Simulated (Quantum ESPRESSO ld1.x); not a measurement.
Valence configurations of Ra II (all share [Rn]). Method: scalar-relativistic Kohn-Sham, LDA (Slater exchange, Perdew-Zunger correlation), spin-polarised, spherical densities, point nucleus; open shells are filled with parallel spins first; computed with ld1.x of Quantum ESPRESSO 7.5. Energies are relative to 7s1; eigenvalues in eV for spin up.

valence      E (eV)  moment (Bohr magnetons)   e(5f)   e(6d)   e(7p)   e(7s)
7s1           0.000                        1       -       -       -  -8.183
6d1           1.704                        1       -  -5.910       -       -
5f0.5 7s0.5   2.803                        1  -2.387       -       -  -8.031
7p1           3.201                        1       -       -  -5.643       -
5f1           5.607                        1  -2.454       -       -       -
6d0.5 7s0.5   0.845                        1       -  -6.208       -  -7.917

NIST lists [Rn] 7s1 as the ground configuration; this level of theory agrees among the configurations tried. The energies are those of spherical high-spin densities, not of single terms.

Cost: 6 timed runs behind this took 0.96 to 1.1 s of wall time each (median 1 s), on one thread of Intel Xeon at 2.6 GHz. The hosts were shared, so the times are rough.
